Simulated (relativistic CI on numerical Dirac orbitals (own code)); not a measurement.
# One change at a time: Bh35+

Base calculation: Dirac-Coulomb-Breit CI, KLI orbitals optimised for each configuration, a model potential for QED, unscaled Slater integrals.

CI space (outside the closed core [Kr] 4d10 4f14): 5s²5p⁶5d⁴, 5s²5p⁶5d³5f, 5s²5p⁵5d⁵, 5s²5p⁶5d³5g, 5s²5p⁶5d³6s, 5s5p⁶5d⁵, 5s²5p⁶5d²5f6s, 5s²5p⁶5d³6p, 5s5p⁶5d⁴5f, 5s²5p⁶5d²6s6p, 5s²5p⁶5d³6d, 5s²5p⁶5d²6s², 5s²5p⁶5d5f6s², 5s²5p⁶5d5g6s², 5s²5p⁶5d6s²6p, 5p⁶5d⁶, 5p⁵5d⁷. Double excitations out of closed p, d and f shells are left out; levels of such configurations are missing from the list, as are those of other unlisted configurations, and high levels can miss mixing partners.

Variants: (1) QED terms removed. Shifts of the energy above 5s²5p⁶5d⁴ ³P0, in cm⁻¹, for the lowest level and the first level of each name with at least 55 % of one term (blank where a level changes its place among those of its configuration and J or its character, or is not in the variant):

```csv
Level,Base,Δ(1)
5s²5p⁶5d⁴ ³P0,0,0
5s²5p⁶5d⁴ ⁵D1,215503,-456
5s²5p⁶5d⁴ ⁵D0,453720,-907
5s²5p⁶5d⁴ ³H5,479022,-908
5s²5p⁶5d⁴ ¹I6,488890,-910
5s²5p⁶5d⁴ ³G5,723843,-1364
5s²5p⁶5d⁴ ³H6,726972,-1365
5s²5p⁶5d⁴ ³P1,782400,-1354
5s²5p⁶5d⁴ ¹G4,787356,-1355
```

At this charge energies of transitions that change n are usually good to better than 1 %, and those within a shell (Δn = 0) to a few per cent. Terms inside the open d or f shell come out 10 to 20 % too wide with unscaled integrals.

Ionisation energy from the two ground configurations alone: base 1197.1 eV. The NIST ASD value (theoretical) is 1197 eV.

LS names give the leading component of a level, which can be under half, so a name can repeat, a term be missing and a line seem to break the LS rules.

Of two timed runs behind this, the shorter took 1.4 s of wall time and the longer 1.8 s, on one thread of Intel Xeon 6975P-C (Granite Rapids). The hosts were shared, so the times are rough.
